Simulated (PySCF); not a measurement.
Löwdin shares of the frontier orbitals

Species: C2H9AsGaNO.
Cartesian coordinates in Å at the PBE0-D3(BJ)/def2-SVP level; atoms count from 1:
```xyz
15
C2H9AsGaNO angstrom
C     -2.5354    0.4376    0.3563
C     -1.0573    0.2591    0.0815
O     -0.2982    1.2299    0.1699
N     -0.6352   -0.9771   -0.2273
Ga     1.1957   -1.4605   -0.6189
As     2.2446    0.7434    0.0966
H     -3.1508   -0.0578   -0.4093
H     -2.7699    1.5079    0.3839
H     -2.7886   -0.0055    1.3323
H     -1.3636   -1.6826   -0.2424
H      1.5342   -1.4903   -2.1547
H      1.7624   -2.5192    0.3965
H      2.0146    1.3074    1.4680
H      3.7719    0.7361    0.1289
H      2.0606    1.9540   -0.7685
```

Computed with TDDFT wB97X-D/def2-SVPD, vertical, gas phase, core orbitals frozen in the response (PySCF). Relativistic effects, spin–orbit coupling among them, are left out although an element past zinc is present.

Kohn–Sham orbitals with the atoms that hold most of them (Löwdin shares over 4%, at most four atoms; ? is withheld):

```csv
orbital,ε (eV),atoms
LUMO+2,1.99,"As6 43%, Ga5 17%, H15 13%, H13 11%"
LUMO+1,1.63,"Ga5 62%, As6 6%, H10 6%"
LUMO,1.37,"As6 27%, Ga5 24%, H13 13%, H15 11%"
HOMO,?,?
HOMO-1,-9.16,?
HOMO-2,-10.35,"Ga5 29%, H12 22%, N4 13%, H11 13%"
HOMO-3,-10.39,"As6 26%, Ga5 24%, H11 14%, H12 7%"
```

(1) Give the leading atoms of the HOMO.

(2) Which atoms hold the HOMO-1, and with what shares?

(3) What is the HOMO energy, and the HOMO–LUMO gap?

Results:

(1) N4 (bonded to C, Ga and H) 32%; O3 (bonded to C) 24%; Ga5 (bonded to As, N and 2 H) 12%; H11 (bonded to Ga) 9%.

(2) O3 (bonded to C) 52%; As6 (bonded to Ga and 3 H) 10%; N4 (bonded to C, Ga and H) 9%; C2 (bonded to C, N and O) 7%.

(3) ε(HOMO) = -9.05 eV; the gap is 10.42 eV (0.3831 hartree).

Problem. The HOMO–LUMO gap is 10.42 eV. Where does the response calculation put the lowest singlet, and from which orbitals?

Solution. S1 is at 5.94 eV (f = 0.0014), 4.48 eV below the gap, made of HOMO-1→LUMO+4 (64%), HOMO→LUMO+4 (12%). 

Problem. One configuration dominates each of S2 and S3. Which, and how do the shares of the two leading atoms of either orbital change from the occupied to the empty one?

Solution. 
- S2 (6.36 eV, f 0.0041), HOMO→LUMO (79%): N4 32% → at most 11%, O3 24% → at most 11%, As6 at most 10% → 27%, Ga5 12% → 24%
- S3 (6.54 eV, f 0.013), HOMO-1→LUMO (71%): O3 52% → at most 11%, As6 10% → 27%, Ga5 at most 7% → 24%

Löwdin shares depend on the basis, the more so with diffuse functions.

The run took 4.3 min (grids of density and orbitals included) on one thread, Intel Xeon at 2.80 GHz (x86_64), shared host, and the process peaked at 1.1 GiB of memory.

One conformer stands for the species.
